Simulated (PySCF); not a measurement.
The aim was a calculation of H8Ge3, charge -1, doublet, at a GFN2-xTB geometry (a state made from the parent by changing its charge; the spin is typed, not shown lowest) (in this run its highest filled SCF level lies above zero, so its values depend strongly on the basis, on diffuse functions most of all) with HF/STO-3G (PySCF).

The PySCF input:
```python
from pyscf import gto, scf

mol = gto.Mole()
mol.atom = '''
    Ge    2.32137685    0.68821490   -0.17150127
    Ge    0.12444571   -0.56525556    0.18453663
    Ge   -2.43883140   -0.18974445    0.00512057
    H     3.91269323    0.88255014   -0.10489752
    H     2.19529399    1.20419717   -1.63786851
    H     2.00076815    2.07034924    0.47139910
    H     0.30638396   -1.08580251    1.70164838
    H     0.43371014   -2.07106244   -0.33942239
    H    -2.53135236    0.35212779   -1.45867386
    H    -2.50480460    1.22742464    0.65743199
    H    -4.03640936   -0.44266099    0.12939353
'''
mol.basis = 'sto-3g'
mol.charge = -1
mol.spin = 1
mol.verbose = 4
mol.build()

mf = scf.UHF(mol)
mf.max_cycle = 3
mf.kernel()
```

It wrote (shortened):

```
[INPUT] symmetry False subgroup None
[INPUT] Mole.unit = angstrom
[INPUT] Symbol           X                Y                Z      unit          X                Y                Z       unit  Magmom
[INPUT]  1 Ge     2.321376850000   0.688214900000  -0.171501270000 AA    4.386766478406   1.300537675845  -0.324090430315 Bohr   0.0
[INPUT]  2 Ge     0.124445710000  -0.565255560000   0.184536630000 AA    0.235168309277  -1.068178198788   0.348723690650 Bohr   0.0
[INPUT]  3 Ge    -2.438831400000  -0.189744450000   0.005120570000 AA   -4.608723409990  -0.358565044156   0.009676474902 Bohr   0.0
[INPUT]  4 H      3.912693230000   0.882550140000  -0.104897520000 AA    7.393918614140   1.667778055797  -0.198227583946 Bohr   0.0
[INPUT]  5 H      2.195293990000   1.204197170000  -1.637868510000 AA    4.148504404004   2.275602851276  -3.095122911949 Bohr   0.0
[INPUT]  6 H      2.000768150000   2.070349240000   0.471399100000 AA    3.780903842253   3.912393045801   0.890815194366 Bohr   0.0
[INPUT]  7 H      0.306383960000  -1.085802510000   1.701648380000 AA    0.578981773360  -2.051869369265   3.215649398510 Bohr   0.0
[INPUT]  8 H      0.433710140000  -2.071062440000  -0.339422390000 AA    0.819593382047  -3.913740798473  -0.641415357645 Bohr   0.0
[INPUT]  9 H     -2.531352360000   0.352127790000  -1.458673860000 AA   -4.783562685171   0.665425083948  -2.756494100462 Bohr   0.0
[INPUT] 10 H     -2.504804600000   1.227424640000   0.657431990000 AA   -4.733394689551   2.319496408143   1.242366406628 Bohr   0.0
[INPUT] 11 H     -4.036409360000  -0.442660990000   0.129393530000 AA   -7.627708217031  -0.836508037129   0.244518333991 Bohr   0.0

nuclear repulsion = 689.913650602509
number of shells = 32
number of NR pGTOs = 186
number of NR cGTOs = 62
basis = sto-3g
ecp = {}

******** <class 'pyscf.scf.uhf.UHF'> ********
method = UHF
initial guess = minao
damping factor = 0
level_shift factor = 0
DIIS = <class 'pyscf.scf.diis.CDIIS'>
diis_start_cycle = 1
diis_space = 8
diis_damp = 0
SCF conv_tol = 1e-09
SCF conv_tol_grad = None
SCF max_cycles = 3
direct_scf = True
direct_scf_tol = 1e-13
number electrons alpha = 53  beta = 52
Set gradient conv threshold to 3.16228e-05
init E= -6150.86554473745

cycle= 1 E= -6159.42341342497  delta_E= -8.56  |g|= 0.565  |ddm|= 2.61
cycle= 2 E= -6159.70698702941  delta_E= -0.284  |g|= 0.0785  |ddm|= 1.18
cycle= 3 E= -6159.71444324581  delta_E= -0.00746  |g|= 0.0217  |ddm|= 0.208
SCF not converged.
SCF energy = -6159.71444324581 after 3 cycles  <S^2> = 0.77094218  2S+1 = 2.0208337
```

Question: Why isn't this the intended calculation, and what should change?

Answer: max_cycle is too small for the SCF. The run doesn't converge: `SCF not converged.`. Mend: leave the default of 50.
```diff
 mf = scf.UHF(mol)
-mf.max_cycle = 3
 mf.kernel()
```
The mended run converges to -6159.71553 Eh.
